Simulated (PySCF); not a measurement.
Compound: 5-fluoro-m-xylene, C8H9F.
Bonds: C1–C2, C2–C3 (aromatic), C3–C4 (aromatic), C4–C5, C4–C6 (aromatic), C6–C7 (aromatic), C7–F8, C7–C9 (aromatic), C2–C9 (aromatic). Hydrogens: H10, H11, H12 on C1; H13 on C3; H14, H15, H16 on C5; H17 on C6; H18 on C9.

The calculation used PBE0-D3(BJ)/def2-SVP geometry optimisation, gas phase in PySCF 2.14.0.

List the bond lengths and angles at this level.

| bond | length (pm) |
| --- | --- |
| C1–C2, C4–C5 | 150.1 |
| C2–C3, C3–C4 | 139.9 |
| C6–C7, C7–C9 | 138.8 |
| C7–F8 | 133.4 |
| C2–C9, C4–C6 | 139.8 |
| C1–H10 and 5 like bonds | 110.1 |
| C3–H13 | 109.4 |
| C6–H17, C9–H18 | 109.2 |

Bonds in one row agree within 1 pm and their mean is given. A selection of angles:
| angle | degrees |
| --- | --- |
| C2–C1–H10 | 111.4 |
| H10–C1–H11 | 108.2 |
| C1–C2–C3 | 121.1 |
| C1–C2–C9 | 120.2 |
| C3–C2–C9 | 118.7 |
| C2–C3–C4 | 121.9 |
| C2–C3–H13 | 119.0 |
| C4–C6–C7 | 119.3 |
| C4–C6–H17 | 121.6 |
| C7–C6–H17 | 119.1 |
| C6–C7–F8 | 119.0 |
| C6–C7–C9 | 122.2 |

Of the pairs four or more bonds apart, H11···H13 is among the closest relative to their van der Waals radii: 2.41 Å, 100 % of the sum of Bondi's values. The C–C distances run from 1.387 Å (C7–C9, aromatic) to 1.501 Å (C1–C2, drawn single), a spread of 0.114 Å. The 6-membered ring C2–C3–C4–C6–C7–C9 has internal angles of 118.7° to 122.2°; it is planar, 0.00 Å rms from its mean plane, widest ring torsion 0°. The 9 heavy atoms lie in one plane (0.010 Å rms).

Point group: near C2, missed by 0.23 Å at most; the miss may be what the optimiser left on a soft mode. Stationary, but not proved a minimum.

Run time: the PBE0-D3(BJ)/def2-SVP geometry optimisation behind this (18 atoms in its input) took 1.9 min on one thread (processor not recorded).
